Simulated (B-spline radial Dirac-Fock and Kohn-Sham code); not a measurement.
**Rn⁵⁺: K-LL lines in intermediate coupling**

System: Rn⁵⁺, configuration [Xe] 4f14 5d10 6s2 6p1.

Method: Dirac-Fock energy differences between relaxed states, corrected for Breit and QED terms. Computed with a B-spline atomic structure program. The two-hole levels come from diagonalising the Coulomb interaction among the jj configurations; intensities are independent-particle Coulomb rates. Kinetic energies are from the vacuum level. The model has no electron correlation. Open outer shells are spectators and are not coupled to the holes. The rates lack the Breit term, which in heavy atoms raises K-L1L1 and K-L1L2. Labels follow the leading weight; the literature often keeps the label of the LS limit.

```
kinetic energy (eV)  J  leading jj holes (weight)  leading LS term (weight)
            61922.8  0                L1L1 (1.00)                ¹S0 (1.00)
            62649.8  1                L1L2 (1.00)                ³P1 (0.64)
            62700.1  0                L1L2 (1.00)                ³P0 (1.00)
            63292.2  0                L2L2 (1.00)                ³P0 (0.66)
            65348.4  1                L1L3 (1.00)                ¹P1 (0.64)
            65447.9  2                L1L3 (1.00)                ³P2 (1.00)
            66066.2  2                L2L3 (1.00)                ¹D2 (0.67)
            66096.4  1                L2L3 (1.00)                ³P1 (1.00)
            68765.0  0                L3L3 (1.00)                ¹S0 (0.66)
            68825.7  2                L3L3 (1.00)                ³P2 (0.67)
```

The intensity is shared as follows: 66066.2 eV 33.8 %, 62649.8 eV 19.9 %, 61922.8 eV 14.2 %, 65348.4 eV 11.4 %, 68825.7 eV 10.4 %, 62700.1 eV 3.3 %, 65447.9 eV 3.1 %, 63292.2 eV 2.4 %, 68765.0 eV 1.3 %, 66096.4 eV 0.2 %.

The strongest line, by its leading LS label ¹D2, lies at 66066.2 eV. The mean weight of the leading component is 1.00 in jj and 0.79 in LS coupling, so jj labels describe these levels better.

Run: 88 s of CPU time on 1 thread of Neoverse-N1 (shared host), peak memory 0.62 GiB.
